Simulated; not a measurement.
The americium ion Am31+, 64 electrons, occupied as [Kr] 4d10 4f14 5s2 5p2.

Calculated with a radial shooting solver on a logarithmic mesh with Libxc functionals: non-relativistic Kohn-Sham, LDA (Slater exchange, Perdew-Wang correlation), spin-unpolarised, spherical densities, point nucleus; relativity is left out, which matters for an element this heavy.

Energy parts (hartree):
part                       energy
total                 -27267.6636
kinetic                27261.7394
electron-nucleus      -62525.0678
Hartree                 8407.8399
exchange-correlation    -412.1751

Orbitals (lengths in bohr, moments of r in powers of bohr; r(90%) holds 90 % of the orbital's charge):
orbital  occ.  eigenvalue (hartree)  r(90%)       <r^4>      <r^2>
1s          2             -3977.403  0.0283   2.884e-07  0.0003385
2s          2             -721.6068   0.102  0.00004481   0.005182
2p          6             -700.2223  0.0903  0.00002770   0.003800
3s          2             -207.5431   0.240    0.001419    0.03099
3p          6             -196.9894   0.232    0.001225    0.02820
3d         10             -177.2511   0.208   0.0007738    0.02124
4s          2             -75.92774   0.492     0.02567     0.1352
4p          6             -70.98005   0.495     0.02595     0.1346
4d         10             -61.74147   0.497     0.02578     0.1310
4f         14             -48.92852   0.486     0.02305     0.1172
5s          2             -37.64324   0.898      0.2913     0.4659
5p          2             -35.45885   0.918      0.3165     0.4838
5d          0             -31.49417   0.959      0.3724     0.5203
6s          0             -22.67870    1.43       1.936      1.214

The highest occupied level is 5p at -964.88 eV. For comparison, the ionisation energy in NIST's Atomic Spectra Database is 1090 eV (theoretical). In exact Kohn-Sham theory the highest level is minus the ionisation energy; the functional's error, spin-orbit coupling or QED terms that a run lacks, the filling of open shells and the uncertainty of a tabulated value can all part the two. Virial ratio -V/T = 2.00022. The density falls to 0.001 e/bohr^3 at r = 1.42 bohr.

Beside tabulated values, note that spin-unpolarised runs miss the spin-polarisation part of the exchange energy of open shells.

Timing: the calculation behind this took 0.1 s on one thread (processor not recorded).
